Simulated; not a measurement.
C₂H₈OSi (`OCC[SiH3]`), relaxed with RKS PBE0-D4/def2-TZVP from a PBE-D4/def2-SVP geometry. The force threshold is 0.005 eV/Å; the program also tests the step.

Charge 0, multiplicity 1.

Start:

```xyz
12

O     1.060   -1.172    1.749
C     0.720   -0.086    0.901
C    -0.301   -0.576   -0.118
Si   -0.884    0.728   -1.365
H     1.711   -0.845    2.395
H     1.617    0.317    0.365
H     0.287    0.770    1.479
H    -1.191   -0.974    0.418
H     0.127   -1.434   -0.681
H     0.273    1.252   -2.176
H    -1.892    0.123   -2.305
H    -1.527    1.896   -0.662
```

```csv
step,energy (eV),largest force (eV/Å),largest move (Å)
1,-12122.6737,0.747,0.000
2,-12122.7159,0.240,0.026
3,-12122.7201,0.036,0.011
4,-12122.7202,0.010,0.003
5,-12122.7202,0.003,0.002
```

End:

```xyz
12

O     1.056   -1.147    1.739
C     0.708   -0.077    0.881
C    -0.304   -0.579   -0.121
Si   -0.875    0.720   -1.350
H     1.699   -0.831    2.378
H     1.596    0.304    0.358
H     0.283    0.758    1.457
H    -1.180   -0.967    0.410
H     0.122   -1.421   -0.677
H     0.273    1.237   -2.143
H    -1.871    0.132   -2.284
H    -1.506    1.871   -0.647
```

It took 12 s on 4 threads of an Arm Neoverse V2 on a shared host, with 0.4 GiB of host memory at the peak.
